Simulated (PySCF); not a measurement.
Au2 (SMILES [Au][Au]), singlet, at a GFN2-xTB geometry (such geometries of metal compounds can be far from the true shape) (core potentials on Au). Base run: R2SCAN/def2-SVP in PySCF.

Input for PySCF:
```python
from pyscf import gto, scf, dft

mol = gto.M(
    atom='''
Au   -0.00000000   -0.00000000   -1.24843889
Au    0.00000000    0.00000000    1.24843889
''',
    basis='def2-svp',
    ecp={'Au': 'def2-svp'},
    verbose=4,
)

mf = dft.RKS(mol)
mf.xc = 'r2scan'
mf.kernel()
mf.analyze()
```

Variants of this job, named by their change:

```json
[
 {"change": "base", "ΔE vs base (kcal/mol)": "0.000", "<S^2>": "0.000", "SCF cycles": "9"},
 {"change": "reference = unrestricted", "ΔE vs base (kcal/mol)": "0.000", "<S^2>": "0.000", "SCF cycles": "9"},
 {"change": "charge = -1; multiplicity = 2; reference = restricted open-shell", "ΔE vs base (kcal/mol)": "-40.26", "<S^2>": "0.750", "SCF cycles": "10"},
 {"change": "charge = 1; multiplicity = 4", "ΔE vs base (kcal/mol)": "277.0", "<S^2>": "3.755", "SCF cycles": "9"},
 {"change": "charge = 1; multiplicity = 2; reference = restricted open-shell", "ΔE vs base (kcal/mol)": "217.8", "<S^2>": "0.750", "SCF cycles": "9"},
 {"change": "charge = 0; multiplicity = 3", "ΔE vs base (kcal/mol)": "47.08", "<S^2>": "2.009", "SCF cycles": "12"},
 {"change": "charge = 2; multiplicity = 1", "ΔE vs base (kcal/mol)": "592.2", "<S^2>": "0.000", "SCF cycles": "9"},
 {"change": "charge = -1; multiplicity = 2", "ΔE vs base (kcal/mol)": "-41.22", "<S^2>": "0.763", "SCF cycles": "10"},
 {"change": "charge = 1; multiplicity = 2", "ΔE vs base (kcal/mol)": "217.1", "<S^2>": "0.769", "SCF cycles": "10"},
 {"change": "charge = 0; multiplicity = 5", "ΔE vs base (kcal/mol)": "168.2", "<S^2>": "6.007", "SCF cycles": "11"}
]
```

Open shells are given as the SCF converged; they aren't shown to be the lowest states, and a large step between rows can be another state.

All states are at the same geometry, so the differences are vertical. Another spin state of an ion may lie lower. Anions depend strongly on diffuse functions, and one that lies above the neutral species isn't bound at this level. A row whose <S^2> is well above S(S+1) is a mixture of spin states.
